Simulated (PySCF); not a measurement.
Species: benzylamine, C7H9N.
Geometry (PBE0-D3(BJ)/def2-SVP, Å), atoms numbered from 1 in this order:
```xyz
17
C7H9N angstrom
N      2.7534   -0.1381    0.4616
C      1.8434    0.8943   -0.0084
C      0.3941    0.4757   -0.1038
C     -0.1076   -0.1131   -1.2705
C     -1.4228   -0.5690   -1.3356
C     -2.2618   -0.4413   -0.2293
C     -1.7778    0.1473    0.9385
C     -0.4616    0.6011    0.9969
H      2.6917   -0.9508   -0.1502
H      2.4512   -0.4671    1.3777
H      2.1905    1.2371   -0.9970
H      1.9293    1.7632    0.6646
H      0.5441   -0.2096   -2.1446
H     -1.7975   -1.0217   -2.2571
H     -3.2943   -0.7950   -0.2790
H     -2.4318    0.2585    1.8071
H     -0.0894    1.0690    1.9137
```

Theory: PBE0-D3(BJ)/def2-SVP geometry optimisation, gas phase in PySCF.

Masses are those of the commonest isotopes; rigid-rotor values at the optimised geometry. The values belong to one conformer with, in the numbering `[NH2:1][CH2:2][c:3]1[cH:4][cH:5][cH:6][cH:7][cH:8]1`, H–N1–C2–C3 58° and -58°, N1–C2–C3–C4 -88°.

(1) Give the principal moments of inertia and the rotational constants in cm⁻¹.

(2) Classify the top.

(3) What does the inertial defect say?

(4) Give the other two planar moments, Paa and Pbb, and the rms extents of the mass along the axes.

(5) Where do the levels up to J = 4 lie, in cm⁻¹?

(6) Which types of transition are allowed, and where do some lines up to J = 3 fall?

(7) Estimate the classical rotational partition function at 10 K, 25 K and 100 K.

Results:

(1) Ia = 110.06, Ib = 344.33, Ic = 416.45 u·Å²; 505379 MHz·u·Å²/I gives 4592, 1468 and 1214 MHz, that is A = 0.15317, B = 0.04896, C = 0.04048 cm⁻¹.

(2) An asymmetric top; Ray's κ = -0.850.

(3) Not planar: Δ = Ic − Ia − Ib = -37.94 u·Å². For a rigid frame Δ = −2 Σ m c², so Σ m c² = 18.97 u·Å² lies off the ab plane: 6.20 from hydrogen and 12.77 from heavier atoms. The atom farthest from that plane is 1.23 Å away.

(4) Paa = Σ m a² = (Ib + Ic − Ia)/2 = 325.36 and Pbb = Σ m b² = (Ia + Ic − Ib)/2 = 91.09 u·Å². With the mass M = 107.07 u, the rms extents √(P/M) along a, b and c are 1.74, 0.92, 0.42 Å.

(5) Above 0(0,0):
J = 1: 1(0,1) 0.0894, 1(1,1) 0.1937, 1(1,0) 0.2021
J = 2: 2(0,2) 0.2678, 2(1,2) 0.3640, 2(1,1) 0.3895, 2(2,1) 0.7021, 2(2,0) 0.7026
J = 3: 3(0,3) 0.5342, 3(1,3) 0.6193, 3(1,2) 0.6702, 3(2,2) 0.9704, 3(2,1) 0.9729, 3(3,1) 1.5130, 3(3,0) 1.5130
J = 4: 4(0,4) 0.8870, 4(1,4) 0.9592, 4(1,3) 1.0439, 4(2,3) 1.3278, 4(2,2) 1.3351, 4(3,2) 1.8717, 4(3,1) 1.8718, 4(4,1) 2.6300, 4(4,0) 2.6300
The levels of one J sum to (2J + 1)J(J + 1)(A + B + C)/3.

(6) The dipole components are |μa| = 1.07 D, |μb| = 0.00 D, |μc| = 0.52 D; the mirror of this Cs structure is the ac plane, so μb vanishes by symmetry and there are no b-type lines. The squared components, which scale the intensities, stand as 1.00 : 0.23 (a : c). Some lines, for components of 0.1 D or more:

| type | branch | J(Ka,Kc) | MHz | lower level (cm⁻¹) |
| --- | --- | --- | --- | --- |
| a | Q | 2(1,1) ← 2(1,2) | 763 | 0.364 |
| c | Q | 3(1,3) ← 3(0,3) | 2554 | 0.534 |
| c | Q | 2(1,2) ← 2(0,2) | 2885 | 0.268 |
| c | Q | 1(1,1) ← 1(0,1) | 3124 | 0.089 |
| a | R | 2(1,2) ← 1(1,1) | 5108 | 0.194 |
| a | R | 2(0,2) ← 1(0,1) | 5348 | 0.089 |
| a | R | 2(1,1) ← 1(1,0) | 5617 | 0.202 |
| c | R | 1(1,0) ← 0(0,0) | 6060 | 0.000 |
| a | R | 3(0,3) ← 2(0,2) | 7985 | 0.268 |
| a | R | 3(2,2) ← 2(2,1) | 8044 | 0.702 |
| a | R | 3(2,1) ← 2(2,0) | 8103 | 0.703 |
| a | R | 3(1,2) ← 2(1,1) | 8416 | 0.389 |
| c | R | 2(1,1) ← 1(0,1) | 8995 | 0.089 |
| c | Q | 3(2,2) ← 3(1,2) | 9001 | 0.670 |
| c | R | 3(1,2) ← 2(0,2) | 12063 | 0.268 |
| c | R | 2(2,1) ← 1(1,1) | 15244 | 0.194 |
| c | Q | 3(3,1) ← 3(2,1) | 16191 | 0.973 |
| c | R | 3(2,2) ← 2(1,2) | 18179 | 0.364 |
| c | R | 3(3,0) ← 2(2,0) | 24295 | 0.703 |
| c | R | 3(3,1) ← 2(2,1) | 24309 | 0.702 |

(7) Point group Cs, symmetry number σ = 1; q = (√π/σ)·√((kT/h)³/(ABC)), k/h = 20836.6 MHz/K: 1860 at 10 K, 7370 at 25 K, 58900 at 100 K.

No frequency check. Constants of a rigid frame at the computed geometry: no zero-point averaging, no centrifugal distortion. A rigid rotor knows nothing of inversion at nitrogen, which can split or shift real lines. Quadrupole hyperfine structure (14N) is left out.

Cost: the PBE0-D3(BJ)/def2-SVP geometry optimisation behind this (17 atoms in its input) took 38 s on one thread of AMD EPYC 9R14, with a peak memory of 0.75 GiB. The host was shared with other jobs, which can slow a run.
